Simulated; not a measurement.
Species: Fm5+. Configuration: [Rn] 5f9.

All-electron calculation, scalar-relativistic Kohn-Sham, BLYP, spin-polarised, spherical densities, finite nucleus; open shells are filled with parallel spins first (spin-orbit coupling, left out, can overturn this in heavy ions); Fermi nuclear charge, rms radius 5.89 fm (estimated from 0.836 A^(1/3) + 0.57 fm). Program: a radial shooting solver on a logarithmic mesh with Libxc functionals.

Energy parts (eV):
total: -943929.54
kinetic: 1153364.21
electron-nucleus: -2423082.23
Hartree: 340735.97
exchange-correlation: -14947.49

Orbitals (lengths in bohr, moments of r in powers of bohr):
orbital,occ.,eigenvalue (eV),<1/r>,<r^4>
1s down,1,-142638.3,143.7,1.239e-07
1s up,1,-142638.3,143.7,1.239e-07
2s up,1,-27619.27,33.95,0.00001623
2s down,1,-27619.24,33.95,0.00001623
2p up,3,-22217.37,26.91,0.00001624
2p down,3,-22217.34,26.91,0.00001624
3s up,1,-7205.645,12.40,0.0005708
3s down,1,-7204.828,12.40,0.0005707
3p up,3,-5734.216,10.45,0.0007307
3p down,3,-5733.344,10.46,0.0007306
3d up,5,-4617.013,9.593,0.0005718
3d down,5,-4616.321,9.594,0.0005717
4s up,1,-1971.103,5.437,0.01106
4s down,1,-1970.582,5.436,0.01106
4p up,3,-1492.010,4.667,0.01610
4p down,3,-1491.579,4.666,0.01609
4d up,5,-1066.481,4.209,0.01977
4d down,5,-1065.995,4.209,0.01975
4f up,7,-636.3091,3.870,0.02007
4f down,7,-635.5312,3.870,0.02001
5s up,1,-505.8996,2.518,0.1791
5s down,1,-503.4613,2.524,0.1779
5p up,3,-352.0288,2.140,0.3025
5p down,3,-348.9615,2.146,0.3008
5d up,5,-205.7359,1.806,0.5651
5d down,5,-202.2731,1.810,0.5650
6s up,1,-122.9897,1.109,3.646
6s down,1,-120.2625,1.100,3.760
6p up,3,-83.6171,0.8892,8.105
6p down,3,-81.7075,0.8773,8.484
5f up,7,-70.6961,1.320,2.361
5f down,2,-67.3846,1.310,2.540

The highest occupied level is 5f down at -67.385 eV. The spin density at the nucleus is -20.98 e/bohr^3 (1s 0.05, 2s -4.27, 3s -29.57, 4s 27.69, 5s -95.45, 6s 80.58). The density falls to 0.001 e/bohr^3 at r = 3.05 bohr.

Cost: the calculation behind this took 0.35 s of wall time on one thread (processor not recorded).
